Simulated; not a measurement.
All-electron atom: Cm XLIII in [Kr] 4d10 4f8 (the NIST ground configuration).

Method: non-relativistic Kohn-Sham, LDA (Slater exchange, Perdew-Wang correlation), spin-unpolarised, spherical densities, point nucleus; relativity is left out, which matters for an element this heavy; computed with a radial shooting solver on a logarithmic mesh with Libxc functionals.

Energy parts (eV):
| part | energy |
|---|---|
| total | -744777.18 |
| kinetic | 744635.51 |
| electron-nucleus | -1673242.15 |
| Hartree | 194372.94 |
| exchange-correlation | -10543.48 |

Orbitals (lengths in bohr, moments of r in powers of bohr):
orbital	occ.	eigenvalue (eV)	<r>
1s	2	-111342.7	0.01575
2s	2	-20840.68	0.06580
2p	6	-20250.82	0.05545
3s	2	-6515.869	0.1625
3p	6	-6226.983	0.1539
3d	10	-5687.627	0.1330
4s	2	-2738.266	0.3319
4p	6	-2602.551	0.3285
4d	10	-2351.827	0.3185
4f	8	-2014.982	0.2930

The highest occupied level is 4f at -2015.0 eV. The electron density at the nucleus is 6.381e+05 e/bohr^3. Summed over all electrons, <r^2> = 3.383 bohr^2, which gives a Langevin (diamagnetic) susceptibility term of -2.68 x 10^-6 cm^3/mol. For comparison, the ionisation energy in NIST's Atomic Spectra Database is 1980 eV (theoretical). In exact Kohn-Sham theory the highest level is minus the ionisation energy, but local and semilocal functionals leave it too shallow, through self-interaction and a potential that decays too fast; potentials with the right tail come closer. Virial ratio -V/T = 2.00019. The density falls to 0.001 e/bohr^3 at r = 0.95 bohr.

Beside tabulated values, note that spin-unpolarised runs miss the spin-polarisation part of the exchange energy of open shells.

Cost: the run behind this took 0.08 s on one thread (processor not recorded).
